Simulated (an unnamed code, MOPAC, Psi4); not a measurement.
Molecule: C$_{5}$H$_{8}$, charge 0, multiplicity 1. SMILES: C/C=C\C=C
Geometry: optimised at B3LYP-D3(BJ)/def2-TZVP (unnamed code).

Property: vertical ionisation energy to the doublet, in eV. Conventions: PM7 with its own dispersion and hydrogen-bond terms; no spin-orbit coupling; open shells spin-unrestricted; each state is the SCF solution reached for its charge and spin; no dispersion term unless named; non-relativistic; 6-31G* and kin with 6d, 5d where marked. Ab initio and DFT rows: single points at B3LYP-D3(BJ) geometries (unnamed code). Semi-empirical rows: differences of heats of formation at the shared geometry for vertical values. A UHF reference is markedly spin-contaminated in at least one set, which strains HF and MP2. The Hartree-Fock reference of C=C/C=C\C is unstable towards a lower, spin-broken solution.

| level | program | vertical ionisation energy to the doublet (eV) |
|---|---|---|
| AM1 | MOPAC | 8.65 |
| PM3 | MOPAC | 8.85 |
| PM7 | MOPAC | 8.82 |
| HF/6-31G* | unnamed code | 7.10 |
| B3LYP/3-21G | unnamed code | 8.32 |
| B3LYP/6-31G* | unnamed code | 8.21 |
| wB97X-D/6-31G* | Psi4 | 8.27 |
| PBE/def2-TZVPD | unnamed code | 8.42 |
| B3LYP/def2-TZVPD | unnamed code | 8.45 |
| wB97X-V/def2-TZVPD | unnamed code | 8.50 |

No value to compare with is used here. The 7 habitual levels span 7.10 (HF/6-31G*) to 8.85 eV (PM3); wB97X-V/def2-TZVPD gives 8.50.

The levels are drawn from those run, B3LYP/6-31G* more often than the rest, none by its result; left out are runs that failed, that the program found above a lower state of the same kind, or whose <S^2> lies over 0.5 above the pure value.
